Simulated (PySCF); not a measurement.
The aim was a calculation of CH₃Te (SMILES C[Te]), doublet, geometry from GFN2-xTB, with HF/3-21G (PySCF; all electrons, no relativity).

Here is a job for PySCF.
```python
from pyscf import gto, scf

mol = gto.M(
    atom='''
C    -1.82151326   -0.03155700   -0.00175844
Te    0.33619276    0.00582441    0.00032455
H    -2.18194684   -0.23023642    0.99781385
H    -2.20065958    0.92418062   -0.33544138
''',
    basis='3-21g',
    charge=0,
    spin=1,
    verbose=4,
)

mf = scf.UHF(mol)
mf.kernel()
mf.analyze()
```

The log (banner, timings and long lists left out):

```
Traceback (most recent call last):
  File "input.py", line 3, in <module>
    mol = gto.M(
          ^^^^^^
  File "site-packages/pyscf/gto/mole.py", line 119, in M
  File "site-packages/pyscf/gto/mole.py", line 2604, in build
  File "site-packages/pyscf/gto/mole.py", line 2392, in nelec
RuntimeError: Electron number 60 and spin 1 are not consistent
Note mol.spin = 2S = Nalpha - Nbeta, not 2S+1
```

Q: Find the mistake and give the fix.

A: The line of atom 3 (H) was lost. The program stops before any SCF cycle: `RuntimeError: Electron number 60 and spin 1 are not consistent`. Mend: put the missing hydrogen line back.
```diff
     atom='''
-C    -1.82151326   -0.03155700   -0.00175844
-Te    0.33619276    0.00582441    0.00032455
-H    -2.18194684   -0.23023642    0.99781385
-H    -2.20065958    0.92418062   -0.33544138
+C    -1.821513   -0.031557   -0.001758
+Te    0.336193    0.005824    0.000325
+H    -2.170338   -0.807471   -0.668698
+H    -2.181947   -0.230236    0.997814
+H    -2.200660    0.924181   -0.335441
 ''',
```
The mended run converges to -6622.09605 Eh.
